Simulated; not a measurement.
Reaction (redistribution): `[CH3][GeH]([CH3])[CH3]` + `[OH][Sn]([OH])([OH])[Cl]` → `[CH3][GeH]([CH3])[Cl]` + `[CH3][Sn]([OH])([OH])[OH]`

Calculated with an electronic-structure code (gas phase, PBE0-D4/def2-TZVP geometries, no zero-point term in ΔE). CBS: MP2 limit from def2 TZ/QZ plus the TZ coupled-cluster correction, frozen cores. Functionals use def2-TZVPP. B3LYP here is the variant with VWN-RPA as its local correlation; programs differ in this. HSE06 is defined as in plane-wave codes. Elements past krypton have def2 core potentials. For Ge, Sn outer-core shells are correlated without core-valence functions, which leaves a few kJ/mol of doubt a bond. Scalar relativity is left out up to krypton. One conformer a species, not always the lowest.

```
             level  ΔE (kJ/mol)  difference from CCSD(T)/CBS
            PBE-D4        -15.5                          0.4
         revPBE-D4        -13.9                          2.0
           BLYP-D4        -16.3                         -0.4
         r2SCAN-D4        -13.9                          2.0
            B97M-V        -10.5                          5.4
           PBE0-D4        -15.7                          0.2
        r2SCANh-D4        -14.5                          1.4
        r2SCAN0-D4        -15.3                          0.6
          HSE06-D4        -15.7                          0.2
          BHLYP-D4        -16.7                         -0.8
      CAM-B3LYP-D4        -17.1                         -1.2
           ωB97X-V        -16.2                         -0.3
           ωB97M-V        -17.2                         -1.3
               PBE        -16.1                         -0.2
            revPBE        -15.7                          0.2
              BLYP        -17.3                         -1.4
            r2SCAN        -14.1                          1.8
              PBE0        -16.2                         -0.3
             B3LYP        -17.5                         -1.6
           r2SCANh        -14.7                          1.2
             HSE06        -16.1                         -0.2
             BHLYP        -17.3                         -1.4
         CAM-B3LYP        -17.5                         -1.6
           LC-ωPBE        -15.9                          0.0
RPA@PBE/def2-TZVPP        -14.8                          1.1
       HF/def2-SVP        -16.3                         -0.4
      MP2/def2-SVP         -7.9                          8.0
     CCSD/def2-SVP         -9.5                          6.4
  CCSD(T)/def2-SVP         -8.9                          7.0
     HF/def2-TZVPP        -15.2                          0.7
    MP2/def2-TZVPP        -18.4                         -2.5
SCS-MP2/def2-TZVPP        -17.7                         -1.8
   CCSD/def2-TZVPP        -16.5                         -0.6
CCSD(T)/def2-TZVPP        -16.0                         -0.1
     HF/def2-QZVPP        -14.4                          1.5
    MP2/def2-QZVPP        -18.0                         -2.1
SCS-MP2/def2-QZVPP        -17.2                         -1.3
      HF/CBS(def2)        -14.2                          1.7
     MP2/CBS(def2)        -18.2                         -2.3
    CCSD/CBS(def2)        -16.4                         -0.5
       CCSD(T)/CBS        -15.9                            0
```

Largest T1 diagnostic among the species: 0.014.

At CCSD(T), def2-SVP lies +7.0 kJ/mol from the extrapolated value and def2-TZVPP −0.2 kJ/mol. Leaving LDA and LC-ωPBE aside and taking each functional with its dispersion term where it has one, the values spread over 6.7 kJ/mol, from ωB97M-V to B97M-V.

CCSD(T)/CBS has its own doubt, a few kJ/mol and more with outer-core shells, so smaller differences from it don't rank the levels.

Wall times of runs on species here (8 to 14 atoms): revPBE-D4/def2-TZVPP single point (4 runs), 1.6 to 7.5 s each; PBE0-D4/def2-TZVPP single point (4 runs), 2.3 to 12 s each; r2SCAN-D4/def2-TZVPP single point (4 runs), 3.7 to 16 s each; CCSD(T)/def2-SVP single point (4 runs), 5.5 to 30 s each; wB97M-V/def2-TZVPP single point (4 runs), 9 to 34 s each; CCSD(T)/def2-TZVPP single point (4 runs), 2.6 to 8.4 min each. They ran on 4 threads of various Arm Neoverse and Intel Xeon processors. The hosts were shared with other jobs. The program was a development build.
